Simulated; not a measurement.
Reactions of `N[Si]1(F)CCO1`.

Program: an electronic-structure code. Geometries: PBE0-D4/def2-TZVP. ΔE: electronic, gas phase. CCSD(T)/CBS adds triple-zeta CCSD(T) − MP2 to the extrapolated MP2 energy (def2 sets, frozen cores). This one scheme is used for every species, atoms too. Functionals use def2-TZVPP. No spin–orbit coupling; open shells (•) take unrestricted orbitals. Spin–orbit coupling would lower the free atoms: a little for C, F, O, Si. Each species was taken in one conformer, which may not be the lowest.

| reaction | ωB97M-V (eV) | PBE0-D4 (eV) | CCSD(T)/CBS(def2) (eV) |
| --- | --- | --- | --- |
| `N[Si]1(F)CCO1` → `O=CNC(F)[SiH3]` | 4.24 | 4.09 | 4.37 |
| `N[Si]1(F)CCO1` + HCl → `F[Si]1(Cl)CCO1` + NH₃ | -0.30 | -0.33 | -0.30 |
| `N[Si]1(F)CCO1` + CH₄ → `C[Si]1(F)CCO1` + NH₃ | 0.76 | 0.73 | 0.76 |
| `N[Si]1(F)CCO1` → `FC1OCN1[SiH3]` | 4.71 | 4.58 | 4.84 |
| `N[Si]1(F)CCO1` → 2 C• + F• + 6 H• + N• + O• + Si• | 50.99 | 50.74 | 50.84 |
| `N[Si]1(F)CCO1` → `C=C[Si](N)(O)F` | -0.28 | -0.18 | -0.39 |

Largest T1 diagnostic: 0.015, for `O=CNC(F)[SiH3]`.

Wall times of runs on species here: CCSD(T)/def2-TZVPP single point (9 runs), 0.25 s to 6.5 min each. They ran on 2 to 4 threads of various AMD EPYC and Arm Neoverse processors (where recorded), plus one NVIDIA H100 GPU for one of the runs. Some shared hosts and GPUs; development build.
